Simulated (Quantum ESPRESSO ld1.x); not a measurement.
Species: Pb+. Configuration: [Hg] 6p1. All-electron calculation, Dirac Kohn-Sham, PBE, spin-unpolarised, spherical densities, point nucleus; open shells are shared between the two j in proportion to 2j + 1; speed of light set to 274.072 atomic units (2 times the physical value, a model run). Program: ld1.x of Quantum ESPRESSO 7.5.

Radial electron density D(r) = 4 pi r^2 rho(r):

| r (bohr) | D(r) (e/bohr) |
|---|---|
| 0.002542 | 25.26 |
| 0.003031 | 32.62 |
| 0.003615 | 41.48 |
| 0.00431 | 51.81 |
| 0.00514 | 63.32 |
| 0.006129 | 75.46 |
| 0.007367 | 87.82 |
| 0.008785 | 98.04 |
| 0.01048 | 105.3 |
| 0.01249 | 108.6 |
| 0.0149 | 107.7 |
| 0.0179 | 103.6 |
| 0.02135 | 99.78 |
| 0.02546 | 100.1 |
| 0.03036 | 107.5 |
| 0.0362 | 122.0 |
| 0.04351 | 139.3 |
| 0.05189 | 149.5 |
| 0.06187 | 147.4 |
| 0.07378 | 135.2 |
| 0.08797 | 124.3 |
| 0.1057 | 125.9 |
| 0.1261 | 137.2 |
| 0.1504 | 140.9 |
| 0.1793 | 124.0 |
| 0.2138 | 96.73 |
| 0.2549 | 82.91 |
| 0.3064 | 90.19 |
| 0.3654 | 97.12 |
| 0.4357 | 84.47 |
| 0.5196 | 57.86 |
| 0.6196 | 35.98 |
| 0.7447 | 26.76 |
| 0.8881 | 24.45 |
| 1.059 | 20.78 |
| 1.263 | 14.77 |
| 1.506 | 9.062 |
| 1.81 | 5.118 |
| 2.158 | 3.055 |
| 2.574 | 1.879 |
| 3.069 | 1.097 |
| 3.659 | 0.5592 |
| 4.399 | 0.2263 |
| 5.245 | 0.07591 |
| 6.254 | 0.01947 |
| 7.458 | 0.003596 |
| 8.893 | 0.0004493 |

D(r) has 4 maxima, at r = 0.0131, 0.0549, 0.143, 0.360 bohr, and minima at 0.0233, 0.0945, 0.259 bohr, inside which lie 1.96, 11.34, 30.43 electrons.

The calculation behind this needed 2.2 s on one thread (processor not recorded).
